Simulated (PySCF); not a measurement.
Delta-SCF ions had no search for a lower state. Excitations are Tamm–Dancoff values on a coarser integration grid. The basis has no diffuse functions, so Rydberg states are missing or too high.

**C5H15InN2, SMILES `[In]([N](C)C)([CH3])[N](C)C` (C–N–In–N torsion 13°, N–In–N–C torsion 11°) (charge 0, multiplicity 1)**

These are ωB97X-D3(BJ)/def2-TZVP // B3LYP-D3(BJ)/def2-SVP (PySCF) values and carry that method's errors.

| Item | Value |
|---|---|
| HOMO | -7.84 eV |
| dipole moment | 0.79 D |
| HOMO–LUMO gap | 9.06 eV |
| LUMO | 1.22 eV |
| S1 excitation (TDA) | 4.55 eV |
| S1 oscillator strength | 0.001 |
| brightest of the four lowest singlets (TDA) | 4.91 eV |
| T1 excitation (TDA) | 4.19 eV |
| S1–T1 gap (TDA) | 0.36 eV |
| vertical ionisation energy (Delta-SCF) | 7.45 eV |
| total energy | -499.5249 Ha |
| cost | about 23 core-minutes (a rough figure) |

```xyz
23

C     -1.8481    -1.6913     0.6168
N     -1.7488    -0.3639     0.0624
C     -3.0237     0.1725    -0.3498
In    -0.0178     0.7200    -0.1595
C     -0.0515     2.8414    -0.6119
N      1.7592    -0.2870     0.0607
C      1.9181    -1.7180     0.1365
C      3.0048     0.4288     0.1976
H     -0.8767    -2.0454     0.9918
H     -2.5579    -1.7274     1.4719
H     -2.2121    -2.4390    -0.1225
H     -3.7521     0.2154     0.4896
H     -3.5031    -0.4366    -1.1478
H     -2.9205     1.1971    -0.7428
H      0.8345     3.1129    -1.2024
H     -0.0482     3.4167     0.3253
H     -0.9586     3.0916    -1.1795
H      0.9691    -2.2393    -0.0560
H      2.6490    -2.0887    -0.6148
H      2.2904    -2.0589     1.1282
H      3.7469     0.1260    -0.5733
H      2.8560     1.5165     0.0963
H      3.4913     0.2567     1.1833
```
Charge 0, spin multiplicity 1.
